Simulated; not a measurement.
Reactions of CH6GeN2O, SMILES `N=[C](O)[GeH2][NH2]`.

Gas-phase electronic energies from the program, PBE0-D4/def2-TZVP geometries. CCSD(T)/CBS adds triple-zeta CCSD(T) − MP2 to the extrapolated MP2 energy (def2 sets, frozen cores). This one scheme is used for every species. For Ge outer-core shells are correlated without core-valence functions, which leaves a few kJ/mol of doubt a bond. Scalar relativity is left out up to krypton. Each species was taken in one conformer, which may not be the lowest.

(1) Order these by ΔE at CCSD(T)/CBS, lowest first. (Best estimate.)
A. `N=[C](O)[GeH2][NH2]` + `OBF` → `[NH2][GeH2][O]BF` + `N=CO`
B. `N=[C](O)[GeH2][NH2]` + CH₃NH₂ → `N[CH2][GeH2][NH2]` + `N=CO`
C. `N=[C](O)[GeH2][NH2]` + HCl → `N=C(O)Cl` + `[NH2][GeH3]`
D. `N=[C](O)[GeH2][NH2]` + H₂ → `N=CO` + `[NH2][GeH3]`

Largest T1 diagnostic: 0.014, for `N=CO`.

Results:

(1) A (-14.6 kcal/mol), D (-7.3 kcal/mol), B (+1.2 kcal/mol), C (+10.4 kcal/mol).

Wall times of runs on species here: PBE0-D4/def2-TZVP vibrational analysis (8 runs), 0.15 s to 2.2 min each. They ran on 2 to 4 threads of Arm Neoverse V1 or Arm Neoverse V2 (where recorded). Some shared hosts; development build.
